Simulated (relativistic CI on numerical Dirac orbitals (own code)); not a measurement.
# Gd IV: computed level list

Method of calculation: Dirac-Coulomb-Breit CI, separate exchange-only KLI orbitals for each configuration, model QED (radiative potential, 1s self-energy scaled to tabulated hydrogen-like ionisation energies), valence Slater integrals scaled by 0.75 (own radial code, finite nucleus).

CI space (outside the closed core [Xe]): 4f⁷.

The lowest level is 4f⁷ ⁸S°7/2, with 96 % of that term; Hund's rules for 4f⁷ give ⁸S° with J = 7/2, in agreement.

```
No.  Configuration  Term     J  E (cm⁻¹)   %  Landé g  Lifetime (s)  jj configuration (%)
  1            4f⁷   ⁸S°   7/2       0.0  96    1.990                4f5/2^3 4f7/2^4 (34)
  2            4f⁷   ⁶P°   7/2   27672.6  71    1.666      3.93e-02  4f5/2^5 4f7/2^2 (34)
  3            4f⁷   ⁶P°   5/2   28335.2  80    1.828      4.97e-02  4f5/2^4 4f7/2^3 (44)
  4            4f⁷   ⁶P°   3/2   28951.7  88    2.335      9.93e+01  4f5/2^4 4f7/2^3 (39)
  5            4f⁷   ⁶I°   7/2   30388.6  90    0.469      2.75e+01  4f5/2^4 4f7/2^3 (32)
  6            4f⁷   ⁶I°   9/2   30793.4  93    0.838      1.30e+02  4f5/2^4 4f7/2^3 (34)
  7            4f⁷   ⁶I°  17/2   30816.8  94    1.287                4f5/2^4 4f7/2^3 (36)
  8            4f⁷   ⁶I°  11/2   31109.0  95    1.037      3.03e+02  4f5/2^4 4f7/2^3 (39)
  9            4f⁷   ⁶I°  15/2   31227.8  96    1.235      2.77e+02  4f5/2^3 4f7/2^4 (42)
 10            4f⁷   ⁶I°  13/2   31276.3  96    1.157                4f5/2^3 4f7/2^4 (44)
 11            4f⁷   ⁶D°   9/2   34690.1  90    1.536      4.94e-01  4f5/2^4 4f7/2^3 (41)
 12            4f⁷   ⁶D°   1/2   35734.4  98    3.299      2.78e-01  4f5/2^3 4f7/2^4 (50)
 13            4f⁷   ⁶D°   7/2   35787.7  76    1.583      1.78e-01  4f5/2^4 4f7/2^3 (34)
 14            4f⁷   ⁶D°   3/2   36001.1  87    1.890      3.52e-01  4f5/2^3 4f7/2^4 (40)
 15            4f⁷   ⁶D°   5/2   36133.5  78    1.669      2.00e-01  4f5/2^3 4f7/2^4 (35)
 16            4f⁷   ⁴D°   7/2   42839.4  17    1.149      6.36e-02            4f7/2 (49)
 17            4f⁷   ⁶G°   5/2   43998.8  31    1.049      1.03e-01  4f5/2^5 4f7/2^2 (57)
 18            4f⁷   ⁶G°   9/2   44635.7  50    1.288      3.39e-01  4f5/2^5 4f7/2^2 (43)
 19            4f⁷   ⁶G°  11/2   44670.3  47    1.360      4.00e-01  4f5/2^4 4f7/2^3 (50)
 20            4f⁷   ⁶G°   3/2   45086.7  39    0.588      1.84e-01  4f5/2^4 4f7/2^3 (65)
 21            4f⁷   ⁶G°   7/2   46075.8  45    1.175      1.47e-01  4f5/2^4 4f7/2^3 (42)
 22            4f⁷   ⁴N°  17/2   46190.1  69    0.900      7.68e-01  4f5/2^5 4f7/2^2 (43)
 23            4f⁷   ⁶G°  13/2   46486.0  78    1.350      4.97e-01  4f5/2^4 4f7/2^3 (39)
 24            4f⁷   ⁴D°   1/2   46673.2  52   -0.300                4f5/2^3 4f7/2^4 (45)
 25            4f⁷   ⁴H°   9/2   47306.7  30    1.160                4f5/2^5 4f7/2^2 (42)
 26            4f⁷   ⁴N°  23/2   47309.5  92    1.122                4f5/2^4 4f7/2^3 (50)
 27            4f⁷   ⁴N°  19/2   47354.7  86    0.985                4f5/2^4 4f7/2^3 (61)
 28            4f⁷   ⁴N°  21/2   47810.6  96    1.059                4f5/2^3 4f7/2^4 (60)
 29            4f⁷   ⁶G°   5/2   47898.9  38    1.112                4f5/2^4 4f7/2^3 (48)
 30            4f⁷   ⁶G°   3/2   48228.2  48    0.594                4f5/2^3 4f7/2^4 (60)
 31            4f⁷   ⁴H°   7/2   48365.5  42    1.001                4f5/2^5 4f7/2^2 (28)
 32            4f⁷   ⁶G°  11/2   48568.5  31    1.288                4f5/2^4 4f7/2^3 (36)
 33            4f⁷   ⁴L°  13/2   48860.3  39    1.005                4f5/2^5 4f7/2^2 (34)
 34            4f⁷   ⁴L°  17/2   49069.3  42    1.066                4f5/2^3 4f7/2^4 (52)
 35            4f⁷   ⁶F°   5/2   49078.2  57    1.100                4f5/2^3 4f7/2^4 (39)
 36            4f⁷   ⁴L°  15/2   49174.0  65    1.004                4f5/2^4 4f7/2^3 (55)
 37            4f⁷   ⁶F°   7/2   49261.1  48    1.220                4f5/2^4 4f7/2^3 (38)
 38            4f⁷   ⁴H°  13/2   49480.2  47    1.085                4f5/2^4 4f7/2^3 (55)
 39            4f⁷   ⁴H°  11/2   49682.3  46    1.240                4f5/2^3 4f7/2^4 (45)
 40            4f⁷   ⁶F°   3/2   49684.6  61    1.039                4f5/2^3 4f7/2^4 (47)
 41            4f⁷   ⁶F°   9/2   49727.6  41    1.296                4f5/2^3 4f7/2^4 (42)
 42            4f⁷   ⁶F°   1/2   50455.4  51   -0.332                4f5/2^3 4f7/2^4 (59)
 43            4f⁷   ⁴L°  19/2   50598.8  87    1.136                4f5/2^3 4f7/2^4 (71)
 44            4f⁷   ⁴G°   5/2   50785.7  33    0.672                4f5/2^3 4f7/2^4 (40)
 45            4f⁷   ⁴K°  11/2   51386.9  80    0.816                4f5/2^4 4f7/2^3 (49)
```

Energies count from the lowest computed level; ° marks odd parity; lifetimes are radiative, by E1, M1, E2, M2, E3 decay to levels of this space only; some are left blank where a channel outside the calculation adds to the decay or the decay crosses a small, uncertain gap. Filled j subshells are mostly left out of the jj labels.

The mean weight of the leading LS term, summed over parents, in these 45 levels is 65 %, and that of the leading jj configuration (from the same eigenvectors) 45 %, so LS coupling describes them better.

One configuration and one scale for all Slater integrals: terms of lower spin can come out thousands of cm⁻¹ low, and their order can be wrong.

LS names give the leading component of a level, which can be under half, so a name can repeat, a term be missing and a line seem to break the LS rules.

The run behind this needed 0.26 s of wall time on one thread (processor not recorded).
